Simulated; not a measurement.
Ra62+, configuration [Ar] 3d8 (the NIST ground configuration). All-electron calculation, scalar-relativistic Kohn-Sham, PBE, spin-polarised, spherical densities, finite nucleus; open shells are filled with parallel spins first (spin-orbit coupling, left out, can overturn this in heavy ions); Fermi nuclear charge, rms radius 5.7211 fm. Program: a radial shooting solver on a logarithmic mesh with Libxc functionals.

Unscreened Slater integrals over Kohn-Sham orbitals (eV). They are taken over the spin-up orbitals.

integral    value
F0(3d,3d)  176.44
F2(3d,3d)  90.885
F4(3d,3d)  58.715
F0(3d,3p)  164.53
F2(3d,3p)  79.051
G1(3d,3p)  85.033
G3(3d,3p)  56.729
F0(3d,3s)  165.56
G2(3d,3s)  68.465
F0(3p,3p)  157.75
F2(3p,3p)  78.701
F0(3p,3s)  158.32
G1(3p,3s)  103.35
F0(3s,3s)  159.23

Derived for the open shells (J is the average intra-shell exchange parameter used in DFT+U). 3d: Racah B = F2/49 - 5 F4/441 = 1.189 eV, C = 35 F4/441 = 4.660 eV, C/B = 3.92, F4/F2 = 0.646, J = (F2 + F4)/14 = 10.69 eV.

The calculation behind this needed 0.14 s on one thread (processor not recorded).
